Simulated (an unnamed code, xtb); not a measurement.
# C5H4ClFN2: 5 structures ranked

5 gas-phase structures of C5H4ClFN2, from a drawn sample of its isomers (lower ones may exist). Each was relaxed with GFN2-xTB; where two conformers were screened, the lower at r2SCAN-D4/def2-SVP is listed:

A. `C=Cn1ncc(F)c1Cl`, a singlet
B. `Cc1nc(F)ncc1Cl`, a singlet
C. `Cc1cc(F)c(Cl)nn1`, a singlet
D. `C=Cc1[nH]c(Cl)nc1F`, a singlet
E. `Cc1ncnc(F)c1Cl`, a singlet

**Question.** Which do you expect lowest at r2SCAN-D4/def2-SVP, and how would the others follow?

**Answer.** Calculated order at r2SCAN-D4/def2-SVP: B (0.000), E (0.128), D (0.886), C (1.453), A (2.000) eV.

Energies above the lowest of each column, in eV; the last columns are at PBE-D3(BJ)/def2-SVP geometries and were run for some of them only (a dash: not run or not comparable):

| structure | GFN2-xTB | HF/STO-3G | r2SCAN-D4/def2-SVP | PBE-D3(BJ)/def2-SVP | CCSD(T)/def2-SVP + ΔMP2/def2-TZVPP |
| --- | --- | --- | --- | --- | --- |
| B | 0.000 | 0.000 | 0.000 | 0.000 | 0.000 |
| E | 0.149 | 0.110 | 0.128 | 0.115 | 0.108 |
| D | 0.716 | 1.301 | 0.886 | 0.798 | 0.918 |
| C | 1.107 | 1.016 | 1.453 | – | – |
| A | 1.279 | 1.895 | 2.000 | – | – |

Every level run on B puts it lowest or level with the lowest. Flexible structures stand in one conformer each, not always the lowest. Frequencies (GFN2-xTB) were run for B, D, E alone. ΔMP2 is the change of the MP2 energy from the smaller to the larger basis.

Over these structures GFN2-xTB departs from r2SCAN-D4/def2-SVP by 0.232 eV on average once a common shift is removed. The r2SCAN-D4/def2-SVP energy: about 2.6 s on a shared host (unnamed code, xtb 6.7.1).

Hardware for the timed runs behind this: 4 threads of Arm Neoverse V1. The machines were shared with other jobs. The unnamed code was a development build.
